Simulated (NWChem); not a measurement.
```
          SMILES        formula  geometry optimised at
-  -------------  -------------  ---------------------
A   S[Si](S)(F)S        SiH3S3F          PBE0/def2-SVP
B            ClI            ICl    PBE-D3(BJ)/def2-SVP
C  C1(=C(F)CC1)F         C4H4F2          PBE0/def2-SVP
D     [F][Pb][I]  PbIF, singlet          PBE0/def2-SVP
```

**Question.** Rank by dipole moment, lowest first, as NWChem gives it at BLYP/def2-SVP; def2 core potentials past Kr. Flexible species stand in one conformer each, which need not be the lowest.

**Answer.** A (0.64 D), B (1.26 D), C (1.71 D), D (3.83 D)
